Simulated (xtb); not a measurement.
xtb input:

```bash
xtb mol.xyz --gfn 1 --opt tight --chrg 0 --uhf 1
```
mol.xyz:
```
2

Be    -0.00000000    -0.00000000    -1.47034744
Cl     0.00000000     0.00000000     0.34596410
```

Q: Predict the final energy.

A: -5.00139 Eh (GFN1-xTB).
